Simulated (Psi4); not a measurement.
Cl2Sr, singlet, geometry from GFN2-xTB (such geometries of metal compounds can be far from the true shape) (all electrons, no relativity).

Here is a job for Psi4.
```
memory 2 GB

molecule {
0 1
  Sr    0.29122395   -0.61094818    0.12088586
  Cl    1.08031446    1.07365832   -1.54654975
  Cl   -1.73128564    0.29199055    1.27633429
}

set basis sto-3g
set scf_type pk

energy('pbe')
print_variables()
```

What is the computed number of basis functions (PBE/STO-3G run with Psi4)?

40

Give the total energy at the level PBE/STO-3G.

-4010.2209 Eh

Estimate the nuclear repulsion energy that PBE/STO-3G returns for this input.

311.3447 Eh

Give the dipole moment at the level PBE/STO-3G.

8.85 D
